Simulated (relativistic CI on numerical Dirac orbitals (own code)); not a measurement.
## Slater and spin-orbit integrals, Db XIX

Calculated at this level of theory: Dirac-Coulomb-Breit CI, separate exchange-only KLI orbitals for each configuration, a model potential for QED, unscaled Slater integrals (own radial code, finite nucleus).

Slater integrals F^k, G^k are unscaled and averaged over j, outside the closed core [Kr] 4d10 4f14 5p6 5d10; ζ comes from projecting the Hamiltonian with its Breit term on Σ l·s of the shell.

- 5s2 5f7 6s2: F^2(5f,5f) = 137280, F^4(5f,5f) = 92764, F^6(5f,5f) = 69451, ζ(5f) = 9485.9 cm⁻¹; <r>(5f) = 0.7472, <r^2>(5f) = 0.6367 (bohr units).
- 5s2 5f9: F^2(5f,5f) = 136190, F^4(5f,5f) = 91986, F^6(5f,5f) = 68840, ζ(5f) = 9184.2 cm⁻¹; <r>(5f) = 0.7536, <r^2>(5f) = 0.6476 (bohr units).
- 5s2 5f8 6s: F^2(5f,5f) = 136720, F^4(5f,5f) = 92363, F^6(5f,5f) = 69137, ζ(5f) = 9334.5, G^3(5f,6s) = 56317 cm⁻¹; <r>(5f) = 0.7505, <r^2>(5f) = 0.6422, <r>(6s) = 0.9732, <r^2>(6s) = 1.049 (bohr units).

Averages of the first 7 configurations, taken without configuration mixing, which lowers the lowest level and can move excited configurations by several eV; other configurations of the list can lie among them:

```json
{"Configuration": "5s2 5f7 6s2", "Parity": "odd", "States": "3432", "Average energy above the lowest level (eV)": "19.5"}
{"Configuration": "5s2 5f9", "Parity": "odd", "States": "2002", "Average energy above the lowest level (eV)": "86.0"}
{"Configuration": "5s2 5f8 6s", "Parity": "even", "States": "6006", "Average energy above the lowest level (eV)": "51.7"}
{"Configuration": "5s2 5f6 6s2 7s", "Parity": "even", "States": "6006", "Average energy above the lowest level (eV)": "161.9"}
{"Configuration": "5s2 5f5 6s2 7s2", "Parity": "odd", "States": "2002", "Average energy above the lowest level (eV)": "312.7"}
{"Configuration": "5s2 5f7 7s2", "Parity": "odd", "States": "3432", "Average energy above the lowest level (eV)": "368.8"}
{"Configuration": "5f9 6s2", "Parity": "odd", "States": "2002", "Average energy above the lowest level (eV)": "1168.5"}
```

Run time: the calculation behind this took 2.9 s on one thread (processor not recorded).
